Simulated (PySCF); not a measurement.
# A survey of ²⁹Si NMR shifts

[PySCF 2.14: geometry: GFN2-xTB; shieldings: GIAO PBE0/pcSseg-1; single conformer; no relativistic terms; fast rotation and ring inversion assumed for equivalent nuclei; in vacuum]

Shieldings were converted by a linear fit to measured shifts: ²⁹Si: δ = 279.94 − 0.822σ (rms 8.9 ppm, 72 shifts, 25.8 ppm with the 6 outliers that the fit left out vs TMS, solution or neat liquid). Occasional misses reach two or three times the rms, and more in compound classes unlike the fitted ones.

Q: Give the ²⁹Si shifts of `CC1=C(F)[SiH2][Si@H]1OC=O`, `CC/C=C/[Si@@H](C#N)C=O`, `[SiH3]CN[Si@@H]1C[SiH2][Si@H]1P`, `CC[Si@]1(N)[SiH2][Si@@H](P)[SiH2]1`, `C=C1CO[C@@H](C#N)C[SiH2]1`.

A: 
| compound | environment | δ (ppm) |
| --- | --- | --- |
| [CH3:1][C:2]1=[C:3]([F:4])[SiH2:5][Si@H:6]1[O:7][CH:8]=[O:9] | Si6: silicon bonded to C, O, Si, H, in a 4-membered ring | -25.5 |
| [CH3:1][C:2]1=[C:3]([F:4])[SiH2:5][Si@H:6]1[O:7][CH:8]=[O:9] | Si5: silicon bonded to C, Si, 2 H, in a 4-membered ring | -42.2 |
| CC/C=C/[Si@@H](C#N)C=O | silicon bonded to 3 C, H | -73.4 |
| [SiH3:1][CH2:2][NH:3][Si@@H:4]1[CH2:5][SiH2:6][Si@H:7]1[PH2:8] | Si4: silicon bonded to C, N, Si, H, in a 4-membered ring | -12.8 |
| [SiH3:1][CH2:2][NH:3][Si@@H:4]1[CH2:5][SiH2:6][Si@H:7]1[PH2:8] | Si6: silicon bonded to C, Si, 2 H, in a 4-membered ring | -50.5 |
| [SiH3:1][CH2:2][NH:3][Si@@H:4]1[CH2:5][SiH2:6][Si@H:7]1[PH2:8] | Si7: silicon bonded to P, 2 Si, H, in a 4-membered ring | -53.1 |
| [SiH3:1][CH2:2][NH:3][Si@@H:4]1[CH2:5][SiH2:6][Si@H:7]1[PH2:8] | Si1: silicon bonded to C, 3 H | -73.2 |
| [CH3:1][CH2:2][Si@:3]1([NH2:4])[SiH2:5][Si@@H:6]([PH2:7])[SiH2:8]1 | Si3: silicon bonded to C, N, 2 Si, in a 4-membered ring | 6.1 |
| [CH3:1][CH2:2][Si@:3]1([NH2:4])[SiH2:5][Si@@H:6]([PH2:7])[SiH2:8]1 | Si5/8: silicon bonded to 2 Si, 2 H, in a 4-membered ring (×2) | -67.6 |
| [CH3:1][CH2:2][Si@:3]1([NH2:4])[SiH2:5][Si@@H:6]([PH2:7])[SiH2:8]1 | Si6: silicon bonded to P, 2 Si, H, in a 4-membered ring | -84.7 |
| C=C1CO[C@@H](C#N)C[SiH2]1 | silicon bonded to 2 C, 2 H, in a 6-membered ring | -56.1 |

Q: Order these by ²⁹Si shift, lowest first.
A. C#C[C@H](/C=C\[SiH3])NC=O
B. CCC1=C[SiH2][C@H]2C[C@@H]1C2
C. N#CC[SiH2]O[C@]12C[C@H]1C2
D. N#C/C=C/C(=O)CC[SiH3]
E. C#CC(=C)[SiH2]NC(C)=O

A: A (-78.7 ppm, silicon bonded to C, 3 H), D (-65.6 ppm, silicon bonded to C, 3 H), E (-54.1 ppm, silicon bonded to C, N, 2 H), B (-44.7 ppm, silicon bonded to 2 C, 2 H, in a 6-membered ring), C (-26.0 ppm, silicon bonded to C, O, 2 H).

Run times: 10 timed runs behind this (PBE0/pcSseg-1 NMR shielding; inputs of 16 to 23 atoms) needed 34 s to 2.4 min of wall time each (median 88 s), on one thread of various Arm Neoverse and Intel Xeon processors. The hosts were shared with other jobs, which can slow a run.
